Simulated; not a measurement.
Task: Species: Bk62+. Configuration: [Ar] 3d10 4s2 4p5. Method: non-relativistic Kohn-Sham, LDA (Slater exchange, Perdew-Wang correlation), spin-unpolarised, spherical densities, point nucleus; relativity is left out, which matters for an element this heavy; computed with a radial shooting solver on a logarithmic mesh with Libxc functionals. Some entries of the table are withheld. Estimate them.

| orbital | occ. | eigenvalue (eV) | <r^2> (bohr^2) | r(max) (bohr) |
|---|---|---|---|---|
| 1s | 2 | (1) | 0.0003246 | 0.01035 |
| 2s | 2 | -23320.98 | 0.004945 | 0.05590 |
| 2p | 6 | -22733.79 | 0.003624 | (2) |
| 3s | 2 | -8512.409 | 0.02843 | 0.1491 |
| 3p | 6 | -8234.974 | 0.02576 | (3) |
| 3d | 10 | (4) | (5) | 0.1080 |
| 4s | 2 | (6) | 0.1030 | 0.3026 |
| 4p | 5 | -4149.208 | 0.09988 | 0.2965 |

Result: 
(1) 1s eigenvalue (eV): -115774.3
(2) 2p r(max) (bohr): 0.04321
(3) 3p r(max) (bohr): 0.1394
(4) 3d eigenvalue (eV): -7728.628
(5) 3d <r^2> (bohr^2): 0.01924
(6) 4s eigenvalue (eV): -4276.396

Run time: the calculation behind this took 0.07 s on one thread (processor not recorded).
